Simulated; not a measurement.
One geometry of `C[SiH](O)[SbH2]`, several functionals.

```yaml
crystal:
  periodic: [false, false, false]
  atoms:
    - {symbol: C, position_ang: [-0.559782, 1.224987, -0.298672]}
    - {symbol: Si, position_ang: [-0.158389, -0.347839, 0.622030]}
    - {symbol: O, position_ang: [0.888343, -0.078440, 1.876986]}
    - {symbol: Sb, position_ang: [1.024832, -2.123433, -0.811736]}
    - {symbol: H, position_ang: [-1.238683, 1.011331, -1.128283]}
    - {symbol: H, position_ang: [-1.047920, 1.951429, 0.358415]}
    - {symbol: H, position_ang: [0.345357, 1.679679, -0.706675]}
    - {symbol: H, position_ang: [-1.435077, -0.934675, 1.132025]}
    - {symbol: H, position_ang: [0.601723, 0.512942, 2.574919]}
    - {symbol: H, position_ang: [1.895528, -0.912424, -1.648323]}
    - {symbol: H, position_ang: [-0.250629, -2.040559, -1.949984]}
basis:
  gaussian: {orbitals: def2-TZVPP}
hamiltonian: {xc: r2scan, dispersion: d4}
output: {forces: true, orbitals: {seedname: orbitals}}
```

```sh
$ dft run in.yaml --threads 4 --pin off --events-out ev --progress --plain --max-ram 10444MiB
```

Output, abridged:

```
Functional definition: r2SCAN
1415 factors; their error is unknown
mean field evaluation 1: about -17605.3892 eV, gradient 7.7e1 eV
mean field evaluation 2: about -17583.6202 eV, gradient 1.2e2 eV
mean field evaluation 4: about -17616.6403 eV, gradient 9.7e0 eV
mean field evaluation 8: about -17616.8444 eV, gradient 2.2e-1 eV
mean field evaluation 16: about -17616.8123 eV, gradient 4.5e-4 eV
mean field -17616.81228662 eV, -647.4059104290 hartree, gradient 7.7e-5 eV, S^2 0.000000; 0 other end points of the search recorded, 0 dependent functions left out
reference -17616.81230108 eV, -647.4059109606 hartree; 29, 29 occupied and 223, 223 virtual orbitals, 1415 factors
Total energy: -17616.87573209 eV, -647.4082420071 hartree
Atom 0 at    -0.559782     1.224987    -0.298672 Å, force    -0.003130    -0.007396    -0.007942 eV/Å
Atom 1 at    -0.158389    -0.347839     0.622030 Å, force    -0.065444     0.014409    -0.003334 eV/Å
Atom 2 at     0.888343    -0.078440     1.876986 Å, force     0.044580    -0.013284     0.012317 eV/Å
Atom 3 at     1.024832    -2.123433    -0.811736 Å, force     0.039438    -0.082317     0.000116 eV/Å
Atom 4 at    -1.238683     1.011331    -1.128283 Å, force     0.011835     0.025650     0.011498 eV/Å
Atom 5 at    -1.047920     1.951429     0.358415 Å, force     0.006079    -0.002649    -0.017852 eV/Å
Atom 6 at     0.345357     1.679679    -0.706675 Å, force    -0.025601     0.002983     0.003536 eV/Å
Atom 7 at    -1.435077    -0.934675     1.132025 Å, force     0.009125     0.002935    -0.011537 eV/Å
Atom 8 at     0.601723     0.512942     2.574919 Å, force    -0.004553     0.021791     0.025366 eV/Å
Atom 9 at     1.895528    -0.912424    -1.648323 Å, force    -0.008643     0.018606    -0.008268 eV/Å
Atom 10 at    -0.250629    -2.040559    -1.949984 Å, force    -0.003687     0.019272    -0.003899 eV/Å
Dipole moment:    -0.197365     0.334925     0.145719 e Å
```

Hardware: 4 threads of an Arm Neoverse V1 on a shared host. Wall time 6 s, peak host memory 0.36 GiB.

Changing it to `hamiltonian: {xc: pbe, dispersion: d4}` (abridged; 2.9 s):

```
Functional definition: PBE
mean field evaluation 16: about -17608.4904 eV, gradient 8.2e-3 eV
mean field -17608.49037624 eV, -647.1000858632 hartree, gradient 2.6e-5 eV, S^2 0.000000
Total energy: -17608.75160560 eV, -647.1096858652 hartree
Atom 0 force    -0.008453    -0.009956     0.005686 eV/Å
Atom 1 force    -0.219451    -0.037702    -0.242357 eV/Å
Atom 2 force     0.468279    -0.213263     0.055605 eV/Å
Atom 3 force     0.161059    -0.342291     0.175231 eV/Å
Atom 4 force    -0.129061    -0.030727    -0.161223 eV/Å
Atom 5 force    -0.095111     0.143726     0.118825 eV/Å
Atom 6 force     0.167648     0.087283    -0.081110 eV/Å
Atom 7 force    -0.153396    -0.077097     0.044469 eV/Å
Atom 8 force    -0.124545     0.276430     0.333922 eV/Å
Atom 9 force     0.089669     0.165497    -0.111967 eV/Å
Atom 10 force    -0.156639     0.038099    -0.137082 eV/Å
Dipole moment:    -0.182846     0.313074     0.143046 e Å
```
